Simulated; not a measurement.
Program: an electronic-structure code.

Input file:

```yaml
accuracy: low
crystal:
  lattice:
    - [10.46, 0.0, 0.0]
    - [0.0, 10.46, 0.0]
    - [0.0, 0.0, 23.46]
  atoms:
    - { symbol: K, position: [0.0, 0.0, 0.04262573] }
    - { symbol: K, position: [0.5, 0.0, 0.04262573] }
    - { symbol: K, position: [0.0, 0.5, 0.04262573] }
    - { symbol: K, position: [0.5, 0.5, 0.04262573] }
    - { symbol: K, position: [0.25005793, 0.28014974, 0.16475837] }
    - { symbol: K, position: [0.73953723, 0.32843271, 0.16879347] }
    - { symbol: K, position: [0.18544231, 0.72761295, 0.16989077] }
    - { symbol: K, position: [0.82844888, 0.77327696, 0.16021616] }
    - { symbol: K, position: [0.01305719, 0.13998693, 0.24971282] }
    - { symbol: K, position: [0.50586773, -0.00185459, 0.26786141] }
    - { symbol: K, position: [0.10068215, 0.50234005, 0.29456007] }
    - { symbol: K, position: [0.44875823, 0.56519995, 0.2649596] }
    - { symbol: K, position: [0.28911489, 0.1911369, 0.35906048] }
    - { symbol: K, position: [0.84883032, 0.38459592, 0.36626294] }
    - { symbol: K, position: [0.28457601, 0.87327205, 0.42395622] }
    - { symbol: K, position: [0.7881903, 0.83839291, 0.36268418] }
    - { symbol: K, position: [-0.070004, 0.08036648, 0.50871908] }
    - { symbol: K, position: [0.5645983, -0.07327911, 0.54334267] }
    - { symbol: K, position: [0.06493745, 0.40385125, 0.4778923] }
    - { symbol: K, position: [0.55524404, 0.43039033, 0.47530731] }
basis:
  ecutwfc: 420.0
kpoints:
  mp_grid: { grid: [1, 1, 1] }
hamiltonian:
  xc: pbe
scf:
  occupations: { method: fermi_dirac, width: 0.15 }
  lower_state_search: "off"
  max_iter: 50
md:
  timestep: 20
  n_steps: 25
  ensemble: nvt_langevin
  temperature: 1350.0
  initial_velocities: maxwell_boltzmann
  seed: 244322
  constraints: [{ sites: [0, 1, 2, 3] }]
  temperature_schedule: [{ n_steps: 500, end_temperature: 100.0 }]
```

Run as:

```bash
$ dft run input.yaml --threads 4 --pin off --max-ram 10240MiB --backend cpu --events-out ev --progress --plain --runs-dir out
```

What does the program answer?

The input was rejected before any iteration.

```
Error: invalid value for `md.temperature_schedule`: takes 500 steps (the sum of its n_steps), more than the run's md.n_steps: 25 — raise that, or shorten the schedule
```

Timing: the PBE dynamics run behind this (20 atoms in its input) lasted 0.08 s of wall time on 4 threads of Intel Xeon Platinum 8259CL (Skylake/Cascade Lake), with a peak memory of 0.12 GiB. The host was shared, so the time is rough. The program was a development build.
